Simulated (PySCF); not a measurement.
SMILES C=[CH][Al]([CH]=C)[N](C)C, GFN2-xTB optimised geometry.

```
20

Al    -0.44     0.42     0.00
C     -1.46     2.12     0.00
C     -2.72     2.23     0.40
H     -0.98     3.04    -0.34
H     -3.27     3.17     0.40
H     -3.28     1.37     0.75
C      1.55     0.42     0.00
C      2.21     1.55     0.26
H      2.15    -0.47    -0.20
H      3.30     1.61     0.27
H      1.69     2.47     0.47
N     -1.28    -1.17    -0.01
C     -0.70    -2.37     0.56
C     -2.60    -1.42    -0.56
H     -1.31    -2.76     1.38
H     -0.60    -3.17    -0.20
H      0.29    -2.14     0.94
H     -2.56    -2.18    -1.36
H     -3.30    -1.78     0.20
H     -2.99    -0.49    -0.99
```

Density from PBE0/def2-SVP (PySCF) at that geometry.

Minimum of the electron density along straight lines between bonded atoms, close to the bond critical point (lines longer than 1.1 times the sum of covalent radii, or with two minima, are not listed):

| bond | length / Å | ρ at the minimum / e bohr⁻³ | ∇²ρ there / e bohr⁻⁵ | position (fraction from the first atom) |
|---|---|---|---|---|
| Al1–C2 | 1.987 | 0.079 | 0.31 | 0.40 |
| C2–C3 | 1.333 | 0.337 | -0.89 | 0.49 |
| C2–H4 | 1.093 | 0.271 | -0.97 | 0.62 |
| C3–H5 | 1.084 | 0.280 | -1.06 | 0.63 |
| C3–H6 | 1.081 | 0.283 | -1.08 | 0.63 |
| Al1–C7 | 1.985 | 0.079 | 0.32 | 0.40 |
| C7–C8 | 1.332 | 0.338 | -0.90 | 0.49 |
| C7–H9 | 1.093 | 0.271 | -0.98 | 0.62 |
| C8–H10 | 1.084 | 0.280 | -1.06 | 0.63 |
| C8–H11 | 1.082 | 0.282 | -1.07 | 0.63 |
| Al1–N12 | 1.804 | [?] | 0.63 | 0.42 |
| N12–C13 | 1.451 | 0.269 | -0.75 | 0.60 |
| N12–C14 | 1.450 | 0.270 | -0.75 | 0.60 |
| C13–H15 | 1.098 | 0.274 | -1.00 | 0.62 |
| C13–H16 | 1.097 | 0.275 | -1.00 | 0.63 |
| C13–H17 | 1.091 | 0.278 | -1.03 | 0.63 |
| C14–H18 | 1.098 | 0.274 | -1.00 | 0.62 |
| C14–H20 | 1.091 | 0.279 | -1.04 | 0.63 |

Problem. Fill in the missing entries.

Solution. 
- Al1–N12, ρ at the minimum / e bohr⁻³: 0.090
